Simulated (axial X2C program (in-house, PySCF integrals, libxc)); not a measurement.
## LvF⁻: from the spin-free to the two-component result

All values were computed with an in-house relativistic program for diatomic molecules. Spin-free means the one-electron spin-free X2C Hamiltonian; two-component (2c) means X2C with spin–orbit coupling and atomic mean-field two-electron Coulomb and Gaunt terms, so the difference of the two also holds small scalar two-electron terms. Basis: Lv dyall-acv3z [15s17p12d9f1g], F dyall-av3z [7s6p3d2f] (cores contracted in-house); Gaussian nuclei, density fitting, unrestricted open shells. Masses: Lv 293 u (mass number), F 18.998 u.

Spin-free state: M_S = 0, Λ = 0 (closed shell); fragments Lv + F-.

| level | Re (Å) | ωe (cm⁻¹) | De (eV) | μ (D) |
| --- | --- | --- | --- | --- |
| PBE0 | 2.204 | 445.8 | 2.242 | -3.25 |
| HF | 2.201 | 448.7 | 1.352 | -3.97 |
| MP2 | 2.217 | 444.6 | 1.932 | n/a |
| CCSD | 2.215 | 443.9 | 2.037 | n/a |
| CCSD(T) | 2.222 | 437.2 | 2.044 | n/a |
| r2SCAN | 2.210 | 442.5 | 2.223 | -3.08 |

Correlated methods: 14 electrons correlated (number of frozen shells: Lv 6 s, 5 p, 4 d, 2 f; F 1 s), 276 virtual spin orbitals or spinors in MP2, 88 natural virtuals in coupled cluster.

Dipoles are positive if F is the positive end and refer to the centre of mass.

Two-component determinant lowest at the distance of the search:

Ω = 0 (closed shell); fragments Lv + F-.

```csv
level,Re (Å),ωe (cm⁻¹),De (eV),μ (D)
PBE0,2.380,326.0,1.484,-4.90
HF,2.420,302.6,0.922,-5.81
MP2,2.412,313.6,1.262,n/a
CCSD,2.413,310.8,1.365,n/a
CCSD(T),2.416,312.8,1.354,n/a
r2SCAN,2.373,333.0,1.509,-4.59
```

Question: From the two tables, how do the constants change at the CCSD(T) level (2c against spin-free)?

Answer: At the CCSD(T) level Re rises by 0.194 Å and ωe decreases by 124.4 cm⁻¹; De changes by -0.690 eV.

Occupations by symmetry block were frozen at the best pattern of an incomplete PBE0 search. Closed shells are restricted here (equal orbitals for both partners); the stretched side of such a curve lies too high. De is counted from the lowest determinant-based energies of the atoms at the same level, without counterpoise correction. CCSD and (T) use frozen natural virtuals with an MP2 correction for the truncation; (T) itself is uncorrected, so its De runs slightly low. The functionals have no current-density term, which raises determinants with orbital currents, atoms included. The highest occupied level of some functionals is positive through self-interaction error; at Hartree–Fock it is bound. With the outer-core shells frozen, correlated bond lengths of heavy atoms tend to come out a few hundredths of an ångström too long. Hartree–Fock gets electron affinities wrong, so its lowest charge split need not be the true one.

Timing: 10 timed runs behind this (inputs of 2 atoms) needed 4.9 to 63 s of wall time each (median 9.6 s), on one thread of Arm Neoverse V1. The hosts were shared with other jobs.
